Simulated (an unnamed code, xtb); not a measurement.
PBE against B3LYP (VWN5) for H7Si3 (SMILES [SiH3][SiH][SiH3]), multiplicity 2. Each level is taken at its own relaxed geometries (xtb for GFN2-xTB; the unnamed code for the rest; where no basis is named, def2-TZVP; DFT functionals carry a dispersion term only where D3 is named).

The structure compared is the lowest at B3LYP (VWN5) among those that both levels reach and that pass the checks made (modes over 15 cm⁻¹, clear bonding, no singlet with degenerate open orbitals and, where defined, T1 under 0.022 for singlets or 0.03 for open shells and <S²> within 0.1 of the pure value). Its geometry at PBE:

```xyz
10

Si     1.9946     0.2078     0.2114
Si     0.0048     0.0817    -1.0022
Si    -2.0089    -0.0273     0.1730
H      2.3264    -1.0796     0.9059
H      1.8666     1.2812     1.2457
H      3.1279     0.5497    -0.7043
H      0.0734    -0.9008    -2.1357
H     -2.2029    -1.3474     0.8580
H     -3.1565     0.1856    -0.7637
H     -2.0251     1.0492     1.2118
```
Charge 0, spin multiplicity 2.

```csv
quantity,GFN2-xTB,PBE,B3LYP (VWN5)
mean Si–H bond (Å),1.470,1.498,___
mean Si–Si bond (Å),2.294,2.334,___
highest mode (cm⁻¹),2213,2170,___
harmonic zero-point energy (kcal/mol),34.05,34.75,___
```

Task: Estimate the withheld B3LYP (VWN5) values from the levels shown.

Result: 
- mean Si–H bond (Å), B3LYP (VWN5): 1.485
- mean Si–Si bond (Å), B3LYP (VWN5): 2.339
- highest mode (cm⁻¹), B3LYP (VWN5): 2226
- harmonic zero-point energy (kcal/mol), B3LYP (VWN5): 36.01

PBE − B3LYP (VWN5): mean Si–H bond (Å) +0.013; mean Si–Si bond (Å) -0.005; highest mode (cm⁻¹) -56; harmonic zero-point energy (kcal/mol) -1.26.

The ab initio and DFT runs are unrestricted. Only some starts were tried; other isomers or loose complexes may lie lower. Modes are matched by rank, not by symmetry. 

B3LYP (VWN5) is itself an approximate functional, so these are differences between two approximations. Differences are taken before rounding.
Like structures have the same bonds, angles within 12° and torsions within 30°; open shells and d-metal species must also agree within 0.045 Å and 12 % in the top mode, and such a diatomic may not be both longer by over 0.015 Å and stiffer by over 3 % at one level, to screen out the grossest mismatches of electronic state.
GFN2-xTB: This xTB method has no spin polarisation; the multiplicity only sets the occupations.
Bonds are judged by distance (1.2 times the sum of covalent radii, 1.32 for bridging hydrogen, 1.5 where pieces are held stiffly; atoms across a flat four-ring of two O, N, S or halogen bridges, and doubly bridged s-block atoms, are not joined).
